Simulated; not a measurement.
Tc2+, 41 electrons, occupied as [Kr] 4d5. Calculated with a radial shooting solver on a logarithmic mesh with Libxc functionals: non-relativistic Kohn-Sham, exchange-only PBE, spin-polarised, spherical densities, point nucleus; open shells are filled with parallel spins first (spin-orbit coupling, left out, can overturn this in heavy ions); relativity is left out, which matters for an element this heavy.

Unscreened Slater integrals over Kohn-Sham orbitals (cm^-1). They are taken over the spin-up orbitals.

F0(4d,4d): 124010
F2(4d,4d): 61855
F4(4d,4d): 40281
F0(4d,4p): 140870
F2(4d,4p): 68721
G1(4d,4p): 85733
G3(4d,4p): 52206
F0(4d,4s): 144910
G2(4d,4s): 62490
F0(4d,3d): 168810
F2(4d,3d): 29729
F4(4d,3d): 12682
G0(4d,3d): 9366.9
G2(4d,3d): 10577
G4(4d,3d): 7972.0
F0(4p,4p): 166620
F2(4p,4p): 87623
F0(4p,4s): 173420
G1(4p,4s): 118250
F0(4p,3d): 216380
F2(4p,3d): 49231
G1(4p,3d): 15621
G3(4p,3d): 15104
F0(4s,4s): 181200
F0(4s,3d): 231820
G2(4s,3d): 18003
F0(3d,3d): 501390
F2(3d,3d): 247880
F4(3d,3d): 157690

Derived for the open shells (J is the average intra-shell exchange parameter used in DFT+U). 4d: Racah B = F2/49 - 5 F4/441 = 805.7 cm^-1, C = 35 F4/441 = 3197 cm^-1, C/B = 3.97, F4/F2 = 0.651, J = (F2 + F4)/14 = 7295 cm^-1.

Time and hardware: the calculation behind this took 0.23 s of wall time on one thread (processor not recorded).
